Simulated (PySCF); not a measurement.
Level of theory: TPSSh-D3(BJ)/def2-TZVP // PBE-D3(BJ)/def2-SVP run with PySCF. Isolated molecules, 0 K electronic values unless said otherwise. One relaxed conformer stands for a flexible species; it need not be the lowest. 

Reference species: [Cd(NH2)(OH)] (neutral, multiplicity 1).

| Item | Value |
|---|---|
| mean distance from the central atom to its bonded neighbours | 2.002 Å |
| coordination number | 2 |

Changed species: [Cd(NH2)(N(CH3)2)] (Y = N(CH3)2; the reference has Y = OH).

### Question
What does the change do to the mean distance from the central atom to its bonded neighbours and coordination number?

### Answer
the mean distance from the central atom to its bonded neighbours rises by 0.015 Å, to 2.017 Å; the coordination number is nearly the same.
